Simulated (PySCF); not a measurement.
Isomers of C6H7NSi, one GFN2-xTB conformer each. Single-point energies are computed at PBE0/pcSseg-1 (PySCF, gas phase, no added dispersion term), electronic only.

```csv
SMILES,GFN2-xTB relative energy (kcal/mol)
C#C[Si@H]1C[C@H](C#N)C1,0.0
N#CCC#C[SiH]1CC1,16.4
C#C[SiH2]CC(=C)C#N,3.0
```

Conformers: `[CH:1]#[C:2][SiH2:3][CH2:4][C:5](=[CH2:6])[C:7]#[N:8]` with C2–Si3–C4–C5 -60°, Si3–C4–C5–C6 98°.

Problem. What does PBE0/pcSseg-1 give for the same structures?

Solution. 
```tsv
SMILES	PBE0/pcSseg-1 E (Eh)	PBE0/pcSseg-1 (kcal/mol)	GFN2-xTB (kcal/mol)	point group
C#C[Si@H]1C[C@H](C#N)C1	-576.48764	0.0	0.0	Cs
C#C[SiH2]CC(=C)C#N	-576.47851	5.7	3.0	C1
N#CCC#C[SiH]1CC1	-576.46569	13.8	16.4	C1
```

Both levels put the same isomer lowest; measured from each level's own lowest isomer, the values differ by up to 2.7 kcal/mol (C#C[SiH2]CC(=C)C#N: 3.0 against 5.7). As drawn, the lowest has a four-membered ring, which the highest lacks; the highest has a three-membered ring, which the lowest lacks.

Problem. Which frontier levels, dipoles and rotational constants go with these structures?

Solution. 
```csv
SMILES,"HOMO (eV, PBE0/pcSseg-1)",LUMO (eV),dipole (D),"A, B, C (MHz)"
C#C[Si@H]1C[C@H](C#N)C1,-8.27,-0.88,4.50,"5726, 843.1, 833.9"
C#C[SiH2]CC(=C)C#N,-7.77,-1.39,4.07,"2577, 1106, 957.5"
N#CCC#C[SiH]1CC1,-6.94,-0.62,3.60,"5697, 597.5, 579.5"
```

Problem. As an exercise, what shares would exp(−E/RT) give at 2000 K from these electronic energies alone (no entropy, no degeneracies)?

Solution. RT = 3.974 kcal/mol: C#C[Si@H]1C[C@H](C#N)C1 78.9 %, C#C[SiH2]CC(=C)C#N 18.6 %, N#CCC#C[SiH]1CC1 2.5 %.

Run times: 3 timed runs behind this (PBE0/pcSseg-1 NMR shielding; inputs of 15 atoms) took 25 to 45 s of wall time each, on one thread of Arm Neoverse N1 or Arm Neoverse V2 (where recorded). Some hosts were shared with other jobs.
